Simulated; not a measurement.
`[NH2][V]([NH2])([NH2])=[S]`. Charge 0, multiplicity 1. Correlated methods include outer-core shells of V, which these sets cover unevenly. Scalar relativity is left out up to krypton.

```xyz
11

N     1.5127   -0.3935   -0.7297
V     0.0660    0.4021    0.0528
N    -1.3878    0.1204   -1.0174
N    -0.2385   -0.4195    1.6561
S     0.3895    2.3737    0.3118
H     2.2048    0.1052   -1.2692
H     1.8695   -1.2796   -0.4020
H    -2.1191    0.8009   -1.1626
H    -1.3748   -0.5693   -1.7550
H     0.0559   -0.0432    2.5453
H    -0.9783   -1.0974    1.7699
```

(1) Give the diagnostics of a CCSD(T)/def2-TZVPP run (frozen core). (Estimate.)

Answers

(1) The calculation gave: T1 = 0.0394, largest single amplitude 0.109, largest double 0.052, (T) share of the correlation energy 6.9 %, 17 CCSD cycles. The RHF solution is unstable towards an unrestricted one. T1 lies over the customary mark of 0.02 for closed shells; compounds of d metals often pass it without a breakdown.
